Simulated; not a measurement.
Results of a calculation; reference values are marked as such.
Zr+, configuration [Ar] 3d10 4s2 4p5.75 4d2 5s1.25 (fractional occupations, a model configuration).

Code: a radial shooting solver on a logarithmic mesh with Libxc functionals. Model: Dirac Kohn-Sham, LDA (Slater exchange, Perdew-Wang correlation), spin-unpolarised, spherical densities, point nucleus; open shells fill j = l - 1/2 first.

Energy parts (eV):
part                       energy
total                  -97811.145
kinetic                101051.297
electron-nucleus      -235851.060
Hartree                 39977.783
exchange-correlation    -2989.165

Orbitals (lengths in bohr, moments of r in powers of bohr; <r^-3> diverges for s and p1/2; r(max) is where P^2 peaks):
| orbital | occ. | eigenvalue (eV) | <r> | r(max) | <r^-3> | small-component weight |
|---|---|---|---|---|---|---|
| 1s1/2 | 2 | -17799.79 | 0.03711 | 0.02417 | - | 2.12e-02 |
| 2s1/2 | 2 | -2473.653 | 0.1625 | 0.1372 | - | 4.30e-03 |
| 2p1/2 | 2 | -2266.818 | 0.1387 | 0.1070 | - | 4.31e-03 |
| 2p3/2 | 4 | -2181.108 | 0.1431 | 0.1106 | 2032 | 4.18e-03 |
| 3s1/2 | 2 | -411.7548 | 0.4592 | 0.4089 | - | 1.12e-03 |
| 3p1/2 | 2 | -334.7146 | 0.4555 | 0.3964 | - | 1.07e-03 |
| 3p3/2 | 4 | -321.0464 | 0.4661 | 0.4056 | 327.9 | 1.03e-03 |
| 3d3/2 | 4 | -184.6589 | 0.4507 | 0.3451 | 46.49 | 9.16e-04 |
| 3d5/2 | 6 | -182.1593 | 0.4542 | 0.3478 | 44.52 | 9.06e-04 |
| 4s1/2 | 2 | -62.4748 | 1.208 | 1.074 | - | 2.40e-04 |
| 4p1/2 | 2 | -41.6121 | 1.340 | 1.157 | - | 1.97e-04 |
| 4p3/2 | 3.75 | -39.7847 | 1.371 | 1.183 | 43.92 | 1.89e-04 |
| 4d3/2 | 2 | -11.0174 | 2.075 | 1.564 | 2.885 | 8.89e-05 |
| 4d5/2 | 0 | -10.8674 | 2.094 | 1.577 | 2.744 | 8.74e-05 |
| 5s1/2 | 1.25 | -10.5467 | 3.347 | 2.946 | - | 3.69e-05 |

The highest occupied level is 5s1/2 at -10.547 eV. The configuration is held as typed, so some empty levels lie below it. The density falls to 0.001 e/bohr^3 at r = 4.54 bohr. Summed over all electrons, <r^2> = 46.40 bohr^2, which gives a Langevin (diamagnetic) susceptibility term of -36.7 x 10^-6 cm^3/mol.

Cost: the run behind this needed 0.12 s on one thread of Arm Neoverse V2. The host was shared with other jobs, which can slow a run.
